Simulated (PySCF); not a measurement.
# A series of derivatives of [SiH3]CC[SiH2]C[SiH3]

Parent skeleton `[SiH3:1][CH2:2][CH2:3][SiH2:4][CH2:5][SiH3:6]`; one hydrogen on atom 2 is replaced by X. Hydrogens on one atom are averaged.

- geometry from GFN2-xTB
- GIAO PBE0/pcSseg-1 shieldings
- program: PySCF
- gas phase, equivalent nuclei averaged, no relativistic terms, a single conformation

References, each an isolated molecule treated in the same way: TMS for ²⁹Si and ¹³C and ¹H.

Parent (X = H): Si1 -66.7, C2 5.9, C3 13.3, Si4 -32.4, C5 -11.2, Si6 -74.9, H(Si1) 3.87, H(C2) 0.72, H(C3) 0.75 ppm. Effects are Δδ = δ(X) − δ(H), positive for deshielding.

Problem. Give Δδ (ppm) for X = COOH, vinyl, CN, CH2OH, CHF2.

Solution. 
```tsv
X	SMILES	Si1	C2	C3	Si4	C5	Si6	H(Si1)	H(C2)	H(C3)
COOH	O=C(O)[C@@H]([SiH3])C[SiH2]C[SiH3]	+15.9	+20.8	+0.1	-4.9	-0.7	+0.0	+0.23	+1.51	+0.34
vinyl	C=C[C@H]([SiH3])C[SiH2]C[SiH3]	+4.7	+26.0	+5.0	-16.6	-2.3	+0.7	-0.03	+1.79	+0.56
CN	N#C[C@@H]([SiH3])C[SiH2]C[SiH3]	+11.7	+2.0	+2.1	+0.9	+0.6	-0.1	+0.20	+1.09	+0.13
CH2OH	OC[C@@H]([SiH3])C[SiH2]C[SiH3]	-6.8	+21.1	-1.8	-9.3	-3.3	+0.4	-0.08	+0.58	-0.03
CHF2	FC(F)[C@H]([SiH3])C[SiH2]C[SiH3]	+3.0	+20.9	+0.2	-7.0	-3.2	+0.5	-0.01	+1.12	+0.00
```

Problem. Which position responds most, and to which substituents?

Solution. C2: from +2.0 ppm with CN to +26.0 ppm with vinyl.

Timing: 6 timed runs behind this (PBE0/pcSseg-1 NMR shielding; inputs of 20 to 24 atoms) took 34 s to 2.2 min of wall time each (median 1.7 min), on one thread of Arm Neoverse N1 or Arm Neoverse V1. The hosts were shared, so the times are rough.
